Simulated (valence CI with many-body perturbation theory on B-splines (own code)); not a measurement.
# Questions on Ra XXXIX

Level of theory: valence CI with perturbative core correlation (CI+MBPT): four valence electrons over a frozen Dirac-Fock core [Kr] 4d10, a basis of 7 s, 7 p, 7 d, 7 f, 4 g, 2 h functions for each j, with the one-electron correlation potential Σ1 (screened to all orders), the two-electron term Σ2, the three-electron term Σ3, Breit, model QED; selected single and double excitations, second order for the rest, scaled by the run's own slope (own B-spline code, finite nucleus).

The last digits are not significant, and no measured levels were compared; by estimate large intervals hold to a few tenths of a per cent, small ones and those within an open d or f shell to about a per cent. Excitations out of the core, of the other parity, are not computed and may begin above about 227 eV (a cautious bound); beyond it only levels of the ground parity were kept, without lifetimes.

Levels are named by their leading jj configuration (3d3/2^4 stands for four electrons in 3d with j = 3/2), which in mixed levels can hold well under half, so a name can repeat and another be missing.

Rates and lifetimes use the calculated energies. Strong lines usually hold to 10 to 20 %, long lifetimes can be off by a factor of two.

Q: What is the ground level?

A: (4f5/2^4) J=4, composition 54 % 4f4 5I + 33 % 4f4 3H + 5 % 4f4 1G, g = 0.720.

Q: What is the ionisation energy?

A: 1661.4 eV; NIST lists 1680 ± 80 eV (theoretical).

Q: Name the longest-lived excited levels whose lifetime is computed, and their main decay.

A: (4f5/2^4) J=2 at 5.40 eV lives 29.5 s, mostly by E2 to (4f5/2^4) J=4.

Q: How well does LS coupling describe the low levels?

A: Among the lowest 20 levels the leading LS term, summed over configurations, holds 45 % on average. For single configurations the figures are 45 % in LS and 85 % in jj coupling. Terms mix most in the J = 8 level at 13.81 eV, where the leading one holds 27 %.

Time and hardware: the calculation behind this took 3.3 min (wall time) on one thread of Intel Xeon at 2.3 GHz. The host was shared with other jobs.
